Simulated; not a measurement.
Total energies of Co octafluoroporphyrin (C₂₀H₄CoF₈N₄) from the program at PBE-D4/def2-SVP, gas phase (1 Eh = 27.2114 eV = 2625.5 kJ/mol). The reference geometry is relaxed at PBE-D4/def2-SVP.

```xyz
37

F     0.4219    3.8141    3.8658
C     0.0907    3.3019    2.6829
C    -0.5348    3.8974    1.6224
F    -0.9764    5.1464    1.4935
C    -0.6498    2.8914    0.5909
C    -1.2357    3.1410   -0.6401
C    -1.3375    2.1696   -1.6234
N    -0.8935    0.8617   -1.5333
C    -1.2154    0.2891   -2.7517
C    -0.9688   -1.0200   -3.1348
C    -0.3462   -1.9324   -2.2976
N     0.1057   -1.6902   -1.0118
C     0.6456   -2.8926   -0.5892
C     1.2275   -3.1436    0.6435
C     1.3336   -2.1708    1.6251
N     0.8963   -0.8609    1.5321
C     1.2216   -0.2872    2.7491
C     0.9786    1.0229    3.1307
C     0.3533    1.9346    2.2946
N    -0.1030    1.6911    1.0106
C     1.8693   -1.2477    3.6134
F     2.2909   -0.9716    4.8453
C     1.9389   -2.4208    2.9136
F     2.4465   -3.5953    3.2799
C     0.5308   -3.8987   -1.6206
F     0.9662   -5.1495   -1.4891
C    -0.0865   -3.3007   -2.6845
F    -0.4150   -3.8121   -3.8686
C    -1.8667    1.2486   -3.6145
F    -2.2865    0.9732   -4.8471
C    -1.9432    2.4194   -2.9118
F    -2.4570    3.5921   -3.2754
H    -1.6323    4.1436   -0.8438
H    -1.2789   -1.3459   -4.1355
H     1.6179   -4.1481    0.8496
H     1.2905    1.3494    4.1308
Co    0.0016    0.0005   -0.0008
```

```csv
state,geometry,energy (Eh)
charge 0 doublet,reference,-3161.58961
charge -1 triplet,reference,-3161.64901
charge 0 quartet,relaxed at PBE-D4/def2-SVP,-3161.56541
free F atom (doublet),–,-99.53976
free C atom (triplet),–,-37.75124
free N atom (quartet),–,-54.46658
free H atom (doublet),–,-0.49863
free Co atom (quartet),–,-1382.26266
```

Single mean-field runs in def2-SVP are fitted with def2-universal-jkfit.

Work out the vertical electron affinity, to the triplet.

E(charge 0 doublet) − E(charge -1 triplet) = -3161.58961 − (-3161.64901) = 0.05940 Eh = 1.62 eV. The basis lacks diffuse functions, which makes affinities too small.

Which of the charge 0 states is lowest, and how far above it are the others?

The doublet. quartet: -3161.56541 − (-3161.58961) = 0.02420 Eh = 63.5 kJ/mol.

What is the binding energy per atom against free atoms?

Atoms: 8 × (-99.53976) + 20 × (-37.75124) + 4 × (-54.46658) + 4 × (-0.49863) + 1 × (-1382.26266) = -3153.46638 Eh. Binding: -3153.46638 − (-3161.58961) = 8.12323 Eh = 221.04 eV, or 5.97 eV for each of 37 atoms (no zero-point energy, no counterpoise term).

At PBE-D4/def2-SVP the highest occupied level of the charge -1 triplet lies above zero (up to 0.19 eV). By energy differences its removal costs 1.62 eV (vertical, to the charge 0 doublet, at PBE-D4/def2-SVP); self-interaction error and the lack of diffuse functions both raise the level. At PBE-D4/def2-SVP the gap within one spin of the charge -1 triplet nearly closes, so an electron or hole may be smeared out by delocalisation error.

Run times: 3 timed runs behind this (PBE-D4/def2-SVP single point; inputs of 37 atoms) took 10 to 18 s of wall time each, on one NVIDIA H100 GPU, with 2 threads of AMD EPYC 7R13. Launch command: `dft run in.yaml --threads 2 --pin off --events-out ev --progress --plain --max-ram 22528MiB --backend cuda --devices 0, --max-vram 18GiB`. The hosts and some GPUs were shared with other jobs. The program was a development build.
